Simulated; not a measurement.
Polarisabilities and homonuclear dispersion coefficients (atomic units). Method: scalar-relativistic Kohn-Sham, LDA (Slater exchange, Perdew-Wang correlation), spin-polarised, spherical densities, finite nucleus; open shells are filled with parallel spins first (spin-orbit coupling, left out, can overturn this in heavy ions); Fermi nuclear charge, rms radius of each element as measured or else 0.836 A^(1/3) + 0.57 fm; computed with a radial shooting solver on a logarithmic mesh with Libxc functionals. Response by self-consistent Sternheimer equations with the Hartree and adiabatic LDA kernel, the relativistic mass of each level held fixed and spin-orbit coupling left out. For heavy and open-shell atoms this level of theory can miss by tens of per cent. "Uncoupled" leaves out the induced potential. Quadrupole and octupole values are given only where no p, d or f shell is open.

species      configuration  alpha1 (bohr^3)  alpha1, uncoupled     C6  recommended alpha1
Au2+         [Xe] 4f14 5d9            8.904              14.64  58.78                   -
Cr3+              [Ar] 3d3            2.209              2.853  5.609                   -
Pu            [Rn] 5f6 7s2            142.1              302.5      -          132 +/- 20
Sr3+     [Ar] 3d10 4s2 4p5            4.503              7.142  18.72                   -
P+            [Ne] 3s2 3p2            14.35              23.23  73.68                   -

Recommended values: Schwerdtfeger and Nagle, table of static dipole polarisabilities (2023 update), measured or computed.

Timing: 5 timed runs behind this took 0.83 to 4.2 s of wall time each (median 1.6 s), on one thread (processor not recorded).
